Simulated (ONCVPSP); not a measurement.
iron: ONCV pseudisation with PBEsol, scalar-relativistic reference atom.

The input file (ONCVPSP 4.0.1):

```
# ATOM AND REFERENCE CONFIGURATION
# atsym  z   nc   nv     iexc    psfile
  Fe 26.00    3    5  -116133      upf
#
#   n    l    f
    1    0    2.00
    2    0    2.00
    2    1    6.00
    3    0    2.00
    3    1    6.00
    3    2    6.00
    4    0    1.75
    4    1    0.25
#
# PSEUDOPOTENTIAL AND OPTIMIZATION
# lmax
    2
#
#   l,   rc,      ep,       ncon, nbas, qcut
    0    1.20    0.00    4    7    9.60
    1    1.20    0.00    5    9   11.90
    2    1.40    0.00    4    9    9.10
#
# LOCAL POTENTIAL
# lloc, lpopt,  rc(5),   dvloc0
    4    5    0.85    3.00
#
# VANDERBILT-KLEINMAN-BYLANDER PROJECTORs
# l, nproj, debl
    0    2    0.60
    1    2    1.20
    2    2    3.40
#
# MODEL CORE CHARGE
# icmod, fcfact, rcfact
    0    0.00    0.00
#
# LOG DERIVATIVE ANALYSIS
# epsh1, epsh2, depsh
   -5.00    5.00    0.04
#
# OUTPUT GRID
# rlmax, drl
    6.00    0.01
#
# TEST CONFIGURATIONS
# ncnf
    4
# nvcnf
#   n    l    f
    5
    3    0    2.00
    3    1    6.00
    3    2    6.00
    4    0    2.00
    4    1    0.00
#
    5
    3    0    2.00
    3    1    6.00
    3    2    6.00
    4    0    1.00
    4    1    0.00
#
    5
    3    0    2.00
    3    1    6.00
    3    2    6.00
    4    0    0.00
    4    1    0.00
#
    5
    3    0    2.00
    3    1    6.00
    3    2    6.00
    4    0    1.00
    4    1    1.00
#
```

Command:

```bash
oncvpsp.x < Fe.dat > Fe.out
```

The program printed (shortened: citation, most of the input echo, consistency checks and plot data are left out):

```
ONCVPSP  (Optimized Norm-Conservinng Vanderbilt PSeudopotential)
scalar-relativistic version 4.0.1

#   n    l    f        energy (Ha)
    1    0    2.00    -2.5695703E+02
    2    0    2.00    -3.0107990E+01
    2    1    6.00    -2.5667013E+01
    3    0    2.00    -3.4628344E+00
    3    1    6.00    -2.2192100E+00
    3    2    6.00    -2.9317270E-01
    4    0    1.75    -2.0594476E-01
    4    1    0.25    -5.6232789E-02

Reference configufation results
  iterations    32
  all-electron total energy (Ha)   -1.27122543D+03

Begin loop to  construct optimized pseudo wave functions
and semi-local pseudopoentials for all angular momenta

Calculating optimized projector #   1

 for l=   0

    Fraction of norm inside rc  0.893866
    Optimizing pswf for qcut=   9.58 a_B^-1,  ecut=  45.93 Ha
    Residual kinetic energy error=  1.86D-05 Ha

    Energy error per electron        Cutoff
         Ha          eV             Ha
         0.01000     0.27211       27.00
         0.00100     0.02721       35.32
         0.00010     0.00272       41.66
         0.00001     0.00027       58.49

Calculating optimized projector #   2

 for l=   0

    Fraction of norm inside rc  0.032015
    Optimizing pswf for qcut=   9.58 a_B^-1,  ecut=  45.93 Ha
    Residual kinetic energy error=  8.35D-06 Ha

    Energy error per electron        Cutoff
         Ha          eV             Ha
         0.01000     0.27211       15.65
         0.00100     0.02721       30.08
         0.00010     0.00272       38.49
         0.00001     0.00027       45.29

Calculating optimized projector #   1

 for l=   1

    Fraction of norm inside rc  0.846619
    Optimizing pswf for qcut=  11.88 a_B^-1,  ecut=  70.62 Ha
    Residual kinetic energy error=  1.46D-06 Ha

    Energy error per electron        Cutoff
         Ha          eV             Ha
         0.01000     0.27211       25.25
         0.00100     0.02721       31.80
         0.00010     0.00272       38.69
         0.00001     0.00027       60.48

Calculating optimized projector #   2

 for l=   1

    Fraction of norm inside rc  0.014573
    Optimizing pswf for qcut=  11.88 a_B^-1,  ecut=  70.62 Ha
    Residual kinetic energy error=  1.04D-07 Ha

    Energy error per electron        Cutoff
         Ha          eV             Ha
         0.01000     0.27211       14.75
         0.00100     0.02721       22.99
         0.00010     0.00272       30.04
         0.00001     0.00027       36.22

   Wellstate for l =  2  n =  5
     eigenvalue =   3.1068
     asymptotic potential =   3.6068
     half-point radius =  2.8122

Calculating optimized projector #   1

 for l=   2

    Fraction of norm inside rc  0.740130
    Optimizing pswf for qcut=   9.10 a_B^-1,  ecut=  41.39 Ha
    Residual kinetic energy error=  5.11D-04 Ha

    Energy error per electron        Cutoff
         Ha          eV             Ha
         0.01000     0.27211       33.51
         0.00100     0.02721       39.46
         0.00010     0.00272      111.91
         0.00001     0.00027      165.81

Calculating optimized projector #   2

 for l=   2

    Fraction of norm inside rc  0.120988
    Optimizing pswf for qcut=   9.10 a_B^-1,  ecut=  41.39 Ha
    Residual kinetic energy error=  2.77D-03 Ha

    Energy error per electron        Cutoff
         Ha          eV             Ha
         0.01000     0.27211       36.99
         0.00100     0.02721       57.60
         0.00010     0.00272      180.80
         0.00001     0.00027      205.86

Construct Vanderbilt / Kleinmman-Bylander projectors

B matrix Hermiticity error, ll=   0
   1   2    3.1251E-04

  Orthonormal projector coefficients  1.5193E+01  2.1915E+00

B matrix Hermiticity error, ll=   1
   1   2    1.2415E-04

  Orthonormal projector coefficients  4.9770E+00  4.9768E-01

B matrix Hermiticity error, ll=   2
   1   2   -2.9806E-04

  Orthonormal projector coefficients -6.5655E+00 -2.7500E+00

Pseudoatom total energy -121.558713

Diagnostic tests using Vanderbilt-Kleinman-Bylander pseudopotentials
  1 or more projectors used as specified by nproj input data

   l    rcore       rmatch      e in        delta e   norm test  slope test

   0   1.2019020   1.2383944  -3.4628344  -0.0000006   1.0001761   1.0001768
   0   1.2019020   1.2383944  -0.2059448   0.0000069   1.0000644   1.0000544

   1   1.2019020   1.2383944  -2.2192100   0.0000005   1.0001500   1.0001730
   1   1.2019020   1.2383944  -0.0562328   0.0000037   1.0001120   1.0000792

   2   1.4041599   1.4467932  -0.2931727  -0.0000043   1.0000849   1.0000912
   2   1.4041599   1.4467932   3.1068273   0.0000863   1.0001777   1.0001777

 Testing for bound ghosts
   n   l    E NL Schr. Eq   E Basis Diag.   E Cutoff

   1   0       -3.462835       -3.462821    131.13
   2   0       -0.205938        0.025125    131.13

   2   1       -2.219210       -2.219102    273.99
   3   1       -0.056229        0.345199    273.99

   3   2       -0.293177       -0.289078    224.81

 Testing for highly-localized positive-energy ghosts
       l    <radius>/rc     E Basis Diag.   E Cutoff

Test configuration 0

   n   l     f        eae           eps        diff
   1   0  2.0000 -256.95702838
   2   0  2.0000  -30.10799021
   2   1  6.0000  -25.66701340
   3   0  2.0000   -3.46283443   -3.46283507   -6.40D-07
   3   1  6.0000   -2.21920996   -2.21920950    4.59D-07
   3   2  6.0000   -0.29317270   -0.29317701   -4.31D-06
   4   0  1.7500   -0.20594476   -0.20593791    6.86D-06
   4   1  0.2500   -0.05623279   -0.05622911    3.68D-06

    Total energies and differences
      AE_ref= -1.27122543D+03  AE_tst= -1.27122543D+03  dif=  0.00D+00
      PS_ref= -1.21558713D+02  PS_tst= -1.21558713D+02  dif= -4.26D-14
      PSP excitation error=  4.26D-14

Test configuration 1

   n   l     f        eae           eps        diff
   1   0  2.0000 -256.93999139
   2   0  2.0000  -30.09185367
   2   1  6.0000  -25.65082166
   3   0  2.0000   -3.44584960   -3.44582823    2.14D-05
   3   1  6.0000   -2.20217663   -2.20215941    1.72D-05
   3   2  6.0000   -0.27670153   -0.27664335    5.82D-05
   4   0  2.0000   -0.19517115   -0.19517654   -5.39D-06

    Total energies and differences
      AE_ref= -1.27122543D+03  AE_tst= -1.27126255D+03  dif= -3.71D-02
      PS_ref= -1.21558713D+02  PS_tst= -1.21595843D+02  dif= -3.71D-02
      PSP excitation error=  4.04D-06

Test configuration 2

   n   l     f        eae           eps        diff
   1   0  2.0000 -257.25570167
   2   0  2.0000  -30.40051449
   2   1  6.0000  -25.96007877
   3   0  2.0000   -3.75938055   -3.75956685   -1.86D-04
   3   1  6.0000   -2.51620227   -2.51629347   -9.12D-05
   3   2  6.0000   -0.58740719   -0.58776354   -3.56D-04
   4   0  1.0000   -0.45300999   -0.45290322    1.07D-04

    Total energies and differences
      AE_ref= -1.27122543D+03  AE_tst= -1.27094116D+03  dif=  2.84D-01
      PS_ref= -1.21558713D+02  PS_tst= -1.21274462D+02  dif=  2.84D-01
      PSP excitation error=  1.40D-05

Test configuration 3

psatom: WARNING lschvkbb convergence error n,l,iter=   3   1   4
ea(ii),et,emin,emax -6.065745E-02 -6.672320E-02 -6.672320E-02 -6.672320E-02
run_config: WARNING for fully non-local PS atom, stg. 1
 WARNING no output for configuration 4

Test configuration 4

   n   l     f        eae           eps        diff
   1   0  2.0000 -257.00385601
   2   0  2.0000  -30.15218588
   2   1  6.0000  -25.71135747
   3   0  2.0000   -3.50956553   -3.50964330   -7.78D-05
   3   1  6.0000   -2.26605237   -2.26611825   -6.59D-05
   3   2  6.0000   -0.33822111   -0.33842512   -2.04D-04
   4   0  1.0000   -0.23415994   -0.23411577    4.42D-05
   4   1  1.0000   -0.07787994   -0.07786927    1.07D-05

    Total energies and differences
      AE_ref= -1.27122543D+03  AE_tst= -1.27111061D+03  dif=  1.15D-01
      PS_ref= -1.21558713D+02  PS_tst= -1.21443894D+02  dif=  1.15D-01
      PSP excitation error=  3.31D-06
```

The run took about 4 s on one core of a shared server CPU.
